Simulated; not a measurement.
Species: the mendelevium ion Md1.5+. Configuration: [Rn] 5f(up 6.5, down 6.5) 7s(up 0.5, down 0) (fractional occupations, a model configuration).

Calculated with a radial shooting solver on a logarithmic mesh with Libxc functionals: scalar-relativistic Kohn-Sham, PBE, spin-polarised, spherical densities, finite nucleus; Fermi nuclear charge, rms radius 5.89 fm (estimated from 0.836 A^(1/3) + 0.57 fm).

Energy parts (eV):
| part | energy |
|---|---|
| total | -968941.91 |
| kinetic | 1190481.06 |
| electron-nucleus | -2499140.36 |
| Hartree | 354973.95 |
| exchange-correlation | -15256.56 |

Orbitals (lengths in bohr, moments of r in powers of bohr; r(max) is where P^2 peaks):
1s up: occ. 1; eigenvalue (eV) -146220.4; <1/r> 146.7; r(max) 0.006776
1s down: occ. 1; eigenvalue (eV) -146220.4; <1/r> 146.7; r(max) 0.006776
2s up: occ. 1; eigenvalue (eV) -28380.19; <1/r> 34.66; r(max) 0.04154
2s down: occ. 1; eigenvalue (eV) -28380.19; <1/r> 34.66; r(max) 0.04154
2p up: occ. 3; eigenvalue (eV) -22707.77; <1/r> 27.27; r(max) 0.03660
2p down: occ. 3; eigenvalue (eV) -22707.77; <1/r> 27.27; r(max) 0.03660
3s up: occ. 1; eigenvalue (eV) -7378.794; <1/r> 12.64; r(max) 0.1184
3s down: occ. 1; eigenvalue (eV) -7378.794; <1/r> 12.64; r(max) 0.1184
3p up: occ. 3; eigenvalue (eV) -5836.795; <1/r> 10.60; r(max) 0.1237
3p down: occ. 3; eigenvalue (eV) -5836.795; <1/r> 10.60; r(max) 0.1237
3d up: occ. 5; eigenvalue (eV) -4686.906; <1/r> 9.713; r(max) 0.1016
3d down: occ. 5; eigenvalue (eV) -4686.906; <1/r> 9.713; r(max) 0.1016
4s up: occ. 1; eigenvalue (eV) -1983.651; <1/r> 5.542; r(max) 0.2626
4s down: occ. 1; eigenvalue (eV) -1983.650; <1/r> 5.542; r(max) 0.2626
4p up: occ. 3; eigenvalue (eV) -1481.945; <1/r> 4.740; r(max) 0.2854
4p down: occ. 3; eigenvalue (eV) -1481.942; <1/r> 4.740; r(max) 0.2854
4d up: occ. 5; eigenvalue (eV) -1043.710; <1/r> 4.273; r(max) 0.2879
4d down: occ. 5; eigenvalue (eV) -1043.707; <1/r> 4.273; r(max) 0.2879
4f up: occ. 7; eigenvalue (eV) -603.3674; <1/r> 3.933; r(max) 0.2458
4f down: occ. 7; eigenvalue (eV) -603.3656; <1/r> 3.933; r(max) 0.2458
5s up: occ. 1; eigenvalue (eV) -464.3557; <1/r> 2.571; r(max) 0.5332
5s down: occ. 1; eigenvalue (eV) -464.3572; <1/r> 2.571; r(max) 0.5332
5p up: occ. 3; eigenvalue (eV) -303.0141; <1/r> 2.176; r(max) 0.5982
5p down: occ. 3; eigenvalue (eV) -303.0163; <1/r> 2.176; r(max) 0.5982
5d up: occ. 5; eigenvalue (eV) -152.3370; <1/r> 1.829; r(max) 0.6660
5d down: occ. 5; eigenvalue (eV) -152.3365; <1/r> 1.829; r(max) 0.6660
5f up: occ. 6.5; eigenvalue (eV) -16.2326; <1/r> 1.247; r(max) 0.8041
5f down: occ. 6.5; eigenvalue (eV) -16.2007; <1/r> 1.249; r(max) 0.8039
6s up: occ. 1; eigenvalue (eV) -72.5728; <1/r> 1.081; r(max) 1.118
6s down: occ. 1; eigenvalue (eV) -72.5461; <1/r> 1.082; r(max) 1.118
6p up: occ. 3; eigenvalue (eV) -36.1507; <1/r> 0.8170; r(max) 1.374
6p down: occ. 3; eigenvalue (eV) -36.0534; <1/r> 0.8190; r(max) 1.373
7s up: occ. 0.5; eigenvalue (eV) -12.9180; <1/r> 0.3751; r(max) 2.908
7s down: occ. 0; eigenvalue (eV) -12.4269; <1/r> 0.3800; r(max) 2.898

The highest occupied level is 7s up at -12.918 eV. The density falls to 0.001 e/bohr^3 at r = 3.91 bohr. The electron density at the nucleus is 1.496e+07 e/bohr^3 (large components only). The spin density at the nucleus is 196.4 e/bohr^3 (1s 0.6, 2s 0.2, 3s 0.2, 4s -0.1, 5s 0.4, 6s -3.1, 7s 198.2). Spin moment in Bohr magnetons: 0.5. Summed over all electrons, <r^2> = 58.42 bohr^2, which gives a Langevin (diamagnetic) susceptibility term of -46.3 x 10^-6 cm^3/mol.

Timing: the run behind this took 0.48 s (wall time) on one thread (processor not recorded).
